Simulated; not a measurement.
A CCSD(T) single point on C2H2F2HfO, SMILES `C#[C][Hf]([OH])([F])[F]`.

```yaml
crystal:
  periodic: [false, false, false]
  atoms:
    - {symbol: C, position_ang: [2.182253, -1.018791, -0.741519]}
    - {symbol: C, position_ang: [1.203065, -0.408259, -0.364660]}
    - {symbol: Hf, position_ang: [-0.532098, 0.729385, 0.319355]}
    - {symbol: O, position_ang: [-2.043616, -0.418843, 0.298953]}
    - {symbol: F, position_ang: [-0.797065, 2.211071, -0.845351]}
    - {symbol: F, position_ang: [-0.196164, 1.368011, 2.080449]}
    - {symbol: H, position_ang: [3.043471, -1.554999, -1.072755]}
    - {symbol: H, position_ang: [-2.859847, -0.907574, 0.325528]}
basis:
  gaussian: {orbitals: def2-TZVPP}
correlation: {method: ccsd_t}
output: {orbitals: {seedname: orbitals}}
```

```sh
$ dft run in.yaml --threads 4 --pin off --events-out ev --progress --plain --max-ram 10444MiB
```

The program prints (abridged):

```
Functional definition: HF
1526 factors; integrals over basis functions are off by at most 1.2e-3 eV
mean field evaluation 1: about -10835.9297 eV, gradient 6.4e1 eV
mean field evaluation 2: about -10836.1709 eV, gradient 6.4e1 eV
mean field evaluation 4: about -10843.3217 eV, gradient 3.8e0 eV
mean field evaluation 8: about -10843.4011 eV, gradient 5.2e-1 eV
mean field evaluation 16: about -10843.4020 eV, gradient 1.4e-6 eV
mean field -10843.40202547 eV, -398.4876745141 hartree, gradient 1.4e-6 eV, S^2 0.000000; 0 other end points of the search recorded, 0 dependent functions left out
5 core orbitals not correlated: weight in the atoms' cores, before any rotation towards them, 1.000 or more for the frozen orbitals, at most 0.000 for the correlated occupied ones
reference -10843.40202547 eV, -398.4876745141 hartree; 21, 21 occupied and 213, 213 virtual orbitals, 1526 factors
second order -36.89155118 eV of doubles, -0.00000000 eV of singles
cycle   1  -35.73828069 eV  change     1.2e0 eV  update   1.7e-1
cycle   2  -36.63640293 eV  change   -9.0e-1 eV  update   6.3e-2
cycle   3  -36.87609267 eV  change   -2.4e-1 eV  update   2.8e-2
cycle   4  -36.86879194 eV  change    7.3e-3 eV  update   8.4e-3
cycle   5  -36.85877195 eV  change    1.0e-2 eV  update   2.8e-3
cycle   6  -36.86133215 eV  change   -2.6e-3 eV  update   9.9e-4
cycle   7  -36.86214538 eV  change   -8.1e-4 eV  update   3.3e-4
cycle   8  -36.86192714 eV  change    2.2e-4 eV  update   1.2e-4
cycle   9  -36.86194767 eV  change   -2.1e-5 eV  update   3.7e-5
perturbative correction -1.49457956 eV, -0.0549247857 hartree
Total energy: -10881.75855269 eV, -399.8972508906 hartree
```

It took 4.4 min on 4 threads of an Arm Neoverse V2 on a shared host, with 5.6 GiB of host memory at the peak.

The correlation energy is -38.357 eV, 3.9 % of it from (T); the T1 diagnostic reads 0.0161.
